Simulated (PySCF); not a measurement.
# Polonium: highly charged ions in a basis for the neutral atom

Po¹¹⁺ [Xe] 4f14 5d5, Po¹²⁺ [Xe] 4f14 5d4. Calculation: PySCF 2.14, in aug-cc-pVDZ-PP with ECP60MDF; scalar relativity through the core potential. No spin-orbit coupling, so a gap to NIST mixes the basis error with missing relativistic terms.

Changed run: basis of the neutral atom used for a highly charged ion. This setting is unsound on purpose.

```
species  method  sound run (hartree)  changed run (hartree)  converged
  Po¹¹⁺     UHF              not run             -201.64103        yes
  Po¹¹⁺  r2SCAN              not run             -202.29892        yes
  Po¹¹⁺     PBE              not run             -202.19569        yes
  Po¹²⁺     UHF              not run             -193.69416        yes
  Po¹²⁺  r2SCAN              not run             -194.32133        yes
  Po¹²⁺     PBE              not run             -194.24060        yes
```

Ionisation energy of Po¹¹⁺:

```
method  changed run (eV)  NIST (eV)
   UHF            216.25  209 ± 2.5
r2SCAN            217.08  209 ± 2.5
   PBE            216.47  209 ± 2.5
```

The contracted functions were made for the neutral atom and can be too rigid for a highly charged ion.

Timing: 14 of the runs behind this (PySCF) took 0.03 to 0.32 s of wall time each (median 0.14 s), on one thread of AMD EPYC 9R45. The hosts were shared with other jobs, which can slow a run. Work shared with other runs, such as the integrals, isn't counted.
